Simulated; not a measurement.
Ag(CO)(SH) (CHAgOS), relaxed as a singlet with RKS B3LYP-D4/def2-TZVP, starting from the GFN2-xTB geometry. Force threshold 0.02 eV/Å.

In the def2 sets Ag takes a core potential; there is no spin–orbit coupling.

Start:

| atom | x (Å) | y (Å) | z (Å) |
| --- | --- | --- | --- |
| Ag1 | 0.497 | 0.457 | 0.125 |
| C2 | 1.392 | -1.238 | 0.636 |
| O3 | 1.231 | -2.362 | 0.688 |
| S4 | -1.055 | 1.990 | -0.623 |
| H5 | -2.066 | 1.153 | -0.826 |

```csv
step,energy (eV),largest force component (eV/Å),SCF passes
1,-17939.9209,1.219,19
2,-17939.9708,0.970,29
3,-17940.0289,0.543,21
4,-17940.0886,1.539,27
5,-17940.1349,0.100,27
6,-17940.1354,0.759,21
7,-17940.1377,0.043,21
8,-17940.1393,0.054,21
9,-17940.1393,0.004,23
```

Force components are those of the run's own axes.

End:

```xyz
5

Ag    0.154    0.208    0.023
C     1.205   -1.442    0.583
O     1.774   -2.362    0.889
S    -0.994    2.120   -0.603
H    -2.139    1.476   -0.892
```

By distances, no bond broke or formed. The bond that changes most is Ag1–C2, from 1.98 to 2.04 Å (atoms count from 1).

No frequencies were taken in this run, so the end may be a saddle point.

Run time 12 s (4 threads of Arm Neoverse V2 on a shared host).
